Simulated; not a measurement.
Mulliken charges of `OC[SiH](O)F` from r2SCAN/def2-TZVPP (PBE0-D4/def2-TZVP geometry).

```tsv
atom	x (Å)	y (Å)	z (Å)	charge (e)
O1	-1.077	-0.940	-0.903	-0.373
C2	-0.313	-0.939	0.309	-0.047
Si3	0.551	0.719	0.447	0.717
O4	1.405	1.005	-0.912	-0.413
F5	-0.633	1.791	0.590	-0.335
H6	-1.814	-0.334	-0.790	0.214
H7	0.419	-1.746	0.213	0.066
H8	-0.935	-1.183	1.180	0.063
H9	1.463	0.902	1.594	-0.104
H10	1.016	0.674	-1.725	0.213
```

Question: By hand: the dipole of these point charges (1 e Å = 4.8032 D).

Answer: Σ q r = (0.088, -0.316, 0.208) e Å, of length 0.388 e Å = 1.86 D.

Question: How does the dipole of the full density compare? (An estimate is asked.)

Answer: The calculation gave: (-0.139, -0.231, 0.052) e Å, 1.32 D; the point charges give 1.41 times that, at 48° from its direction.

Point charges leave out the atoms' own dipoles, such as those of lone pairs, and Mulliken's split depends on the basis, so the two needn't agree.

Wall-clock times of runs on this molecule (10 atoms): PBE0-D4/def2-TZVPP single point, 2.7 s; PBE0-D4/def2-TZVP relaxation, 44 s; PBE0-D4/def2-TZVP vibrational analysis, 91 s. They ran on 4 threads of Arm Neoverse V1 (where recorded). Some hosts were shared, so the times are rough. The program was a development build.
